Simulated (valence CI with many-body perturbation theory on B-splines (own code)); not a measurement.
Am⁵⁺: M1 decay

Calculated by relativistic CI+MBPT: four valence electrons over a frozen Dirac-Fock core [Rn], a basis of 8 s, 8 p, 9 d, 9 f, 6 g, 3 h, 2 i functions for each j, with the one-electron correlation potential Σ1, the two-electron term Σ2, the three-electron term Σ3, Breit, model QED; the open f shell's mean field enters the energy denominators; selected CI, second order for the rest, scaled by the run's own slope (own B-spline code, finite nucleus).

Against measured spectra of neutral and singly charged lanthanides and actinides this method errs by a few hundred cm⁻¹ within a configuration and by up to about 5,000 between configurations. No measured spectrum was set against this ion. As an estimate, terms of the open shell hold to a few per cent of their energy, and close levels can change places. Core correlation moves these levels by up to 6100 cm⁻¹, and in measured spectra 5 to 20 % of such shifts remained as error; rates that hang on mixing are uncertain with them. Among the levels kept, up to 350 cm⁻¹ of a level comes from second order outside the variational space, and about a tenth of that is noise between levels of different J, which matters for small intervals. Only levels of the ground parity were solved; by the run's estimate the other parity begins above the list, which can be wrong where configurations are misplaced.

Lines 1 to 50 of 120 in falling wavelength, among levels below 48961 cm⁻¹, chosen from the decays that carry over 1 % of a level's rate. Wavelengths and rates use the calculated energies, so an error of 2000 cm⁻¹ moves a line at 5870 nm by 120 % and its rate by three times that or more. S is in atomic units (e²a₀⁴ for E2 and M2, e²a₀⁶ for E3), for M1 in squared Bohr magnetons. Weak lines are less certain than strong ones. Lines between different terms over intervals too small for the method are left out, as are lines whose strength nearly cancels. Where a level lies close to another of its J and parity, the split of strength between their lines is uncertain. Intervals below about 2000 cm⁻¹, as at the head of this list, are uncertain by tens of per cent.

Levels are named by their leading jj configuration (3d3/2^4 stands for four electrons in 3d with j = 3/2), which in mixed levels can hold well under half, so a name can repeat and another be missing. Letters in brackets count levels of one name in rising energy.

```csv
λ vac (nm),Upper,Lower,Type,A (s⁻¹),S (a.u.)
5870,(5f5/2^3 5f7/2) J=3 [a],(5f5/2^3 5f7/2) J=4 [a],M1,9.65e-02,5.07e+00
3536,(5f5/2^2 5f7/2^2) J=0 [a],(5f5/2^2 5f7/2^2) J=1,M1,7.84e-01,1.29e+00
3256,(5f5/2^3 5f7/2) J=8 [a],(5f5/2^3 5f7/2) J=7 [a],M1,7.51e-01,1.63e+01
3253,(5f5/2^3 5f7/2) J=2 [a],(5f5/2^3 5f7/2) J=1 [a],M1,3.74e-01,2.39e+00
3153,(5f5/2^3 5f7/2) J=3 [b],(5f5/2^3 5f7/2) J=4 [a],M1,3.80e-01,3.09e+00
3077,(5f5/2^3 5f7/2) J=1 [a],(5f5/2^4) J=2,M1,1.36e+00,4.41e+00
2982,(5f5/2^2 5f7/2^2) J=2 [d],(5f5/2^3 5f7/2) J=1 [b],M1,1.35e+00,6.61e+00
2652,(5f5/2^3 5f7/2) J=7 [a],(5f5/2^2 5f7/2^2) J=6 [a],M1,2.60e+00,2.70e+01
2632,(5f5/2^3 5f7/2) J=2 [b],(5f5/2^3 5f7/2) J=1 [a],M1,4.51e-01,1.52e+00
2619,(5f5/2^2 5f7/2^2) J=6 [c],(5f5/2^2 5f7/2^2) J=5 [a],M1,8.02e-01,6.95e+00
2457,(5f5/2^3 5f7/2) J=1 [b],(5f5/2^4) J=0,M1,2.32e+00,3.83e+00
2389,(5f5/2^2 5f7/2^2) J=3 [b],(5f5/2^2 5f7/2^2) J=2 [a],M1,9.12e-01,3.23e+00
2330,(5f5/2^2 5f7/2^2) J=5 [b],(5f5/2^2 5f7/2^2) J=4 [b],M1,2.69e-01,1.39e+00
2234,(5f5/2^2 5f7/2^2) J=4 [a],(5f5/2^3 5f7/2) J=3 [b],M1,1.55e+00,5.75e+00
1997,(5f5/2^2 5f7/2^2) J=2 [d],(5f5/2^2 5f7/2^2) J=1,M1,4.58e-01,6.76e-01
1987,(5f5/2^2 5f7/2^2) J=3 [b],(5f5/2^2 5f7/2^2) J=4 [b],M1,2.11e-01,4.29e-01
1986,(5f5/2^2 5f7/2^2) J=5 [a],(5f5/2^2 5f7/2^2) J=4 [a],M1,3.94e+00,1.26e+01
1981,(5f5/2^2 5f7/2^2) J=6 [a],(5f5/2^3 5f7/2) J=5 [a],M1,8.09e+00,3.03e+01
1918,(5f5/2^2 5f7/2^2) J=5 [c],(5f5/2^2 5f7/2^2) J=4 [b],M1,4.45e+00,1.28e+01
1694,(5f5/2^2 5f7/2^2) J=5 [a],(5f5/2^3 5f7/2) J=5 [b],M1,1.45e+00,2.87e+00
1682,(5f5/2^2 5f7/2^2) J=4 [a],(5f5/2^3 5f7/2) J=3 [a],M1,5.02e+00,7.97e+00
1654,(5f5/2^3 5f7/2) J=3 [a],(5f5/2^4) J=2,M1,4.26e+00,5.01e+00
1605,(5f5/2^2 5f7/2^2) J=2 [c],(5f5/2^2 5f7/2^2) J=2 [a],M1,1.27e+00,9.72e-01
1602,(5f5/2^3 5f7/2) J=5 [a],(5f5/2^4) J=4,M1,1.29e+01,2.16e+01
1581,(5f5/2^3 5f7/2) J=2 [a],(5f5/2^4) J=2,M1,3.89e+00,2.85e+00
1475,(5f5/2^3 5f7/2) J=5 [b],(5f5/2^3 5f7/2) J=4 [a],M1,6.17e+00,8.08e+00
1418,(5f5/2^3 5f7/2) J=2 [b],(5f5/2^4) J=2,M1,1.59e+00,8.41e-01
1370,(5f5/2^2 5f7/2^2) J=8 [a],(5f5/2^3 5f7/2) J=8 [b],M1,9.54e-01,1.55e+00
1355,(5f5/2^3 5f7/2) J=8 [b],(5f5/2^3 5f7/2) J=8 [a],M1,9.51e+00,1.49e+01
1331,(5f5/2^3 5f7/2) J=3 [b],(5f5/2^4) J=2,M1,8.08e+00,4.95e+00
1308,(5f5/2^2 5f7/2^2) J=9,(5f5/2^3 5f7/2) J=8 [b],M1,6.07e+00,9.57e+00
1308,(5f5/2^2 5f7/2^2) J=4 [a],(5f5/2^3 5f7/2) J=4 [a],M1,4.04e+00,3.01e+00
1257,(5f5/2^2 5f7/2^2) J=4 [b],(5f5/2^3 5f7/2) J=3 [b],M1,1.36e+01,8.98e+00
1237,(5f5/2^2 5f7/2^2) J=4 [c],(5f5/2^2 5f7/2^2) J=4 [a],M1,5.49e-01,3.47e-01
1201,(5f5/2^3 5f7/2) J=7 [b],(5f5/2^3 5f7/2) J=7 [a],M1,7.61e+00,7.33e+00
1175,(5f5/2^2 5f7/2^2) J=3 [b],(5f5/2^2 5f7/2^2) J=4 [a],M1,2.57e+00,1.08e+00
1157,(5f5/2^2 5f7/2^2) J=5 [b],(5f5/2^3 5f7/2) J=5 [b],M1,6.70e+00,4.23e+00
1152,(5f5/2^2 5f7/2^2) J=5 [b],(5f5/2^2 5f7/2^2) J=6 [b],M1,7.54e-01,4.71e-01
1142,(5f5/2^3 5f7/2) J=4 [a],(5f5/2^3 5f7/2) J=5 [a],M1,2.42e+00,1.20e+00
1136,(5f5/2^2 5f7/2^2) J=2 [a],(5f5/2^3 5f7/2) J=3 [b],M1,3.46e+00,9.41e-01
1117,(5f5/2^2 5f7/2^2) J=4 [c],(5f5/2^3 5f7/2) J=5 [b],M1,4.47e+00,2.08e+00
1079,(5f5/2^2 5f7/2^2) J=2 [a],(5f5/2^3 5f7/2) J=2 [b],M1,7.79e+00,1.82e+00
1061,(5f5/2^2 5f7/2^2) J=4 [b],(5f5/2^3 5f7/2) J=3 [a],M1,1.94e+00,7.74e-01
1061,(5f5/2^2 5f7/2^2) J=8 [a],(5f5/2^3 5f7/2) J=7 [b],M1,1.03e+01,7.79e+00
1046,(5f5/2^2 5f7/2^2) J=5 [c],(5f5/2^3 5f7/2) J=5 [b],M1,2.80e+00,1.31e+00
1029,(5f5/2^2 5f7/2^2) J=6 [c],(5f5/2^3 5f7/2) J=5 [b],M1,7.28e+00,3.82e+00
1012,(5f5/2^2 5f7/2^2) J=3 [a],(5f5/2^3 5f7/2) J=2 [b],M1,2.14e+00,5.77e-01
1001,(5f5/2^2 5f7/2^2) J=2 [a],(5f5/2^3 5f7/2) J=2 [a],M1,5.78e+00,1.07e+00
973.6,(5f5/2^2 5f7/2^2) J=2 [a],(5f5/2^3 5f7/2) J=3 [a],M1,9.69e+00,1.66e+00
957.3,(5f5/2^2 5f7/2^2) J=6 [b],(5f5/2^2 5f7/2^2) J=6 [a],M1,5.33e+00,2.25e+00
```

Run time: the calculation behind this took 10 min on one thread of Intel Xeon at 2.3 GHz. The host was shared with other jobs, which can slow a run.
